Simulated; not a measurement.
Reactions of AlFH$_{2}$O$_{2}$ (`[OH][Al]([OH])[F]`).

Gas-phase electronic energies from the program, PBE0-D4/def2-TZVP geometries. CBS: MP2 limit from def2 TZ/QZ plus the TZ coupled-cluster correction, frozen cores. This one scheme is used for every species, atoms too. No spin–orbit coupling; open shells (•) take unrestricted orbitals. Spin–orbit coupling would lower the free atoms: a little for Al, F, O. Elements past krypton have def2 core potentials. For Ga, Nb, Se outer-core shells are correlated without core-valence functions, so the limit isn't a true one: a few kJ/mol of doubt a bond, and 10 to 20 or more in all where bonds break to atoms. Scalar relativity is left out up to krypton. Each species was taken in one conformer, which may not be the lowest.

Q: Order these by ΔE at CCSD(T)/CBS, lowest first. (Best estimate.)
A. `[OH][Al]([OH])[F]` + `F[SiH2][SeH]` → `[OH][Al]([F])[SeH]` + `O[SiH2]F`
B. `[OH][Al]([OH])[F]` → Al• + F• + 2 H• + 2 O•
C. `[OH][Al]([OH])[F]` + `BO` → `B[O][Al]([OH])[F]` + H₂O
D. `[OH][Al]([OH])[F]` + `[O]=[Nb]([Cl])([Cl])[Cl]` → `[OH][Al]([OH])[Cl]` + `[O]=[Nb]([F])([Cl])[Cl]`
E. `[OH][Al]([OH])[F]` + CH₃NH₂ → `C[NH][Al]([OH])[F]` + H₂O
F. `[OH][Al]([OH])[F]` + NH₃ → `[NH2][Al]([OH])[OH]` + H–F
G. `[OH][Al]([OH])[F]` + `FC(F)(F)C1=CC(C(F)(F)F)=[O+][Ga-]([F])([Cl])[O]1` → `[OH][Al-]1([F])[O]C(C(F)(F)F)=CC(C(F)(F)F)=[O+]1` + `[OH][Ga]([F])[Cl]`
H. `[OH][Al]([OH])[F]` + `FCOC(F)[SiH3]` → `[OH][Al]([OH])[SiH3]` + `FCOC(F)F`

A: A (-30.0 kJ/mol), G (-21.7 kJ/mol), C (+2.0 kJ/mol), D (+18.5 kJ/mol), E (+40.9 kJ/mol), F (+93.3 kJ/mol), H (+181.4 kJ/mol), B (+2476.4 kJ/mol).

Largest T1 diagnostic: 0.021, for `[O]=[Nb]([F])([Cl])[Cl]`.

Wall times of runs on species here (2 to 18 atoms): PBE0-D4/def2-TZVP relaxation (21 runs), 0.76 to 57 s each on 2 to 11 threads, plus one NVIDIA H100 GPU for 2 of the runs; PBE0-D4/def2-TZVP vibrational analysis (17 runs), 0.8 s to 2.8 min each on 2 to 4 threads. They ran on various AMD EPYC, Arm Neoverse and Intel Xeon processors (where recorded). Some hosts were shared, so the times are rough. The program was a development build.
